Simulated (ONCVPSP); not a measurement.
# La (Z = 57): ONCV pseudisation with PBE, fully relativistic reference atom.

Input for ONCVPSP 4.0.1:

```
# ATOM AND REFERENCE CONFIGURATION
# atsym  z   nc   nv     iexc    psfile
  La 57.00    9    4        4      upf
#
#   n    l    f
    1    0    2.00
    2    0    2.00
    2    1    6.00
    3    0    2.00
    3    1    6.00
    3    2   10.00
    4    0    2.00
    4    1    6.00
    4    2   10.00
    5    0    2.00
    5    1    6.00
    5    2    1.00
    6    0    1.75
#
# PSEUDOPOTENTIAL AND OPTIMIZATION
# lmax
    3
#
#   l,   rc,      ep,       ncon, nbas, qcut
    0    2.10    0.00    4    9    7.50
    1    2.95    0.00    4    7    3.90
    2    3.75    0.00    3    8    4.50
    3    3.25    0.11    5    8    3.10
#
# LOCAL POTENTIAL
# lloc, lpopt,  rc(5),   dvloc0
    4    5    1.50    0.00
#
# VANDERBILT-KLEINMAN-BYLANDER PROJECTORs
# l, nproj, debl
    0    2    0.50
    1    2    0.70
    2    2    0.40
    3    2    1.80
#
# MODEL CORE CHARGE
# icmod, fcfact, rcfact
    0    0.00    0.00
#
# LOG DERIVATIVE ANALYSIS
# epsh1, epsh2, depsh
   -3.00    5.00    0.02
#
# OUTPUT GRID
# rlmax, drl
    6.00    0.01
#
# TEST CONFIGURATIONS
# ncnf
    4
# nvcnf
#   n    l    f
    4
    5    0    2.00
    5    1    6.00
    5    2    1.00
    6    0    2.00
#
    4
    5    0    2.00
    5    1    6.00
    5    2    1.00
    6    0    1.00
#
    4
    5    0    2.00
    5    1    6.00
    5    2    1.00
    6    0    0.00
#
    4
    5    0    2.00
    5    1    5.00
    5    2    1.00
    6    0    2.00
#
```

Command:

```bash
oncvpspr.x < La.dat > La.out
```

Output (shortened: citation, most of the input echo, consistency checks and plot data are left out):

```
ONCVPSP  (Optimized Norm-Conservinng Vanderbilt PSeudopotential)
relativistic version 4.0.1

#   n    l    f        energy (Ha)
    1    0    2.00    -1.4229751D+03
    2    0    2.00    -2.2647211D+02
    2    1    6.00    -1.9839618D+02    -2.1357856D+02
    3    0    2.00    -4.8479625D+01
    3    1    6.00    -4.0087357D+01    -4.3046434D+01
    3    2   10.00    -2.9942931D+01    -3.0575940D+01
    4    0    2.00    -9.8303113D+00
    4    1    6.00    -7.2020299D+00    -7.8314381D+00
    4    2   10.00    -3.8171554D+00    -3.9264196D+00
    5    0    2.00    -1.4784127D+00
    5    1    6.00    -8.4441981D-01    -9.3659475D-01
    5    2    1.00    -1.5741017D-01    -1.6453922D-01
    6    0    1.75    -1.7613859D-01

Reference configufation results
  iterations    22
  all-electron total energy (Ha)   -8.49746828D+03

Begin loop to  construct optimized pseudo wave functions
and semi-local pseudopoentials for all angular momenta

Calculating optimized projector #   1

 for l=   0

    Fraction of norm inside rc  0.860566
    Optimizing pswf for qcut=   7.50 a_B^-1,  ecut=  28.11 Ha
    Residual kinetic energy error=  4.50D-09 Ha
 ERROR pspot:  first pseudo wave function has node,          program will stop
 ERROR pspot: try changing psp parameters for this l
```

The run stopped because the optimised pseudo-wave of the first projector has a node, so the radial equation cannot be inverted for a potential.

The run took about 0.29 s on one core of a shared server CPU.
